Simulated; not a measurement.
A set of 12 reactions (group exchange), with CCSD(T)/CBS values in kJ/mol:

```tsv
reaction	ΔE
`N=[CH][AlH2]` + `CCC[TeH]` → `[AlH2][CH2]C[TeH]` + `CC=N`	-22.4
`C[O][Al]([OH])[OH]` + `FC1=CCC1` → `CC1=C(F)CC1` + `[OH][Al]([OH])[OH]`	-82.3
`[SiH3]OC[TeH]` + `C#CN` → `NC#C[TeH]` + `CO[SiH3]`	-13.6
`C[O][Mg][O][SiH3]` + `CCO[SiH3]` → `CC(C)O[SiH3]` + `[OH][Mg][O][SiH3]`	-73.6
`N=C(CF)CF` + `COC(C)F` → `CC(F)OCCF` + `N=CCF`	8.9
`C[O][Al]([NH2])[SiH3]` + `NC(N)=S` → `C[O][Al]([NH2])[NH2]` + `NC([SiH3])=S`	-75.5
`[CH3][GaH][CH2]F` + `FC(F)C(F)(F)C(F)F` → `FCC(F)(F)C(F)(F)C(F)F` + `[CH3][GaH2]`	8.4
`C[SiH2][GaH][Cl]` + `CC(N)=O` → `C[SiH2]C(N)=O` + `[CH3][GaH][Cl]`	11.3
`C#[C][AlH][CH2]C` + `CCO` → `C#[C][AlH2]` + `CCC(C)O`	12.3
`C=CC(O)F` + `BB` → `BBC(F)C=C` + H₂O	-42.8
`N#C[SiH](F)Cl` + `CCOC` → `CCOCC#N` + `F[SiH2]Cl`	49.1
`[OH][GeH2][CH2][SiH](O)F` + `NN` → `N[SiH](O)F` + `N[CH2][GeH2][OH]`	-125.6
```

Computed with an electronic-structure code on PBE0-D4/def2-TZVP structures; ΔE is electronic, products minus reactants. CCSD(T)/CBS is the MP2 limit (def2-TZVPP, def2-QZVPP) plus CCSD(T) − MP2 in def2-TZVPP, frozen cores. This one scheme is used for every species. Functionals use def2-TZVPP. B3LYP here is the variant with VWN-RPA as its local correlation; programs differ in this. Elements past krypton have def2 core potentials. For Ga, Ge, Mg, Te outer-core shells are correlated without core-valence functions, which leaves a few kJ/mol of doubt a bond. Scalar relativity is left out up to krypton. One conformer a species, not always the lowest.

Question: Give the mean, mean absolute and largest difference (level minus CCSD(T)/CBS, kJ/mol) for: PBE0-D4, B3LYP-D4, ωB97M-V, PBE, r2SCAN, PBE0, B3LYP, HF/def2-TZVPP, SCS-MP2/def2-TZVPP, CCSD/def2-TZVPP, HF/def2-QZVPP, SCS-MP2/def2-QZVPP, HF/CBS(def2), CCSD/CBS(def2). (Best estimate.)

Answer: The calculation gave: 
```
             level  mean  mean absolute  largest
           PBE0-D4   3.3            7.1     27.1
          B3LYP-D4   3.3            4.9      9.0
           ωB97M-V   1.2            3.8      8.1
               PBE   5.2            8.7     29.8
            r2SCAN   1.9            5.7     15.5
              PBE0   4.1            7.9     28.3
             B3LYP   4.6            7.2     16.4
     HF/def2-TZVPP   4.4           11.5     32.7
SCS-MP2/def2-TZVPP  -0.6            3.1     -8.6
   CCSD/def2-TZVPP   1.1            3.4      9.1
     HF/def2-QZVPP   4.1           11.4     31.9
SCS-MP2/def2-QZVPP  -1.1            3.0     -8.5
      HF/CBS(def2)   4.0           11.4     31.8
    CCSD/CBS(def2)   0.5            1.5     -3.4
```

The largest T1 diagnostic in the set is 0.018, for `NC([SiH3])=S` (customary mark 0.02).

CCSD(T)/CBS is a level of theory with its own doubt, and the functionals carry their triple-zeta basis error, so these figures describe this set and don't rank the functionals.

Wall times of runs on species here (3 to 15 atoms): PBE0-D4/def2-TZVPP single point (48 runs), 0.2 to 9 s each on 2 to 4 threads, plus one NVIDIA H100 GPU for 5 of the runs; wB97M-V/def2-TZVPP single point (48 runs), 0.55 to 25 s each on 2 to 4 threads, plus one NVIDIA H100 GPU for 5 of the runs; MP2/def2-QZVPP single point (43 runs), 3.2 to 51 s each on 2 to 4 threads, plus one NVIDIA H100 GPU for 5 of the runs; PBE0-D4/def2-TZVP vibrational analysis (37 runs), 0.8 s to 5.2 min each on 2 to 4 threads, plus one NVIDIA H100 GPU for 2 of the runs. They ran on various AMD EPYC, Arm Neoverse and Intel Xeon processors (where recorded). Some hosts and some GPUs were shared, so the times are rough. The program was a development build.
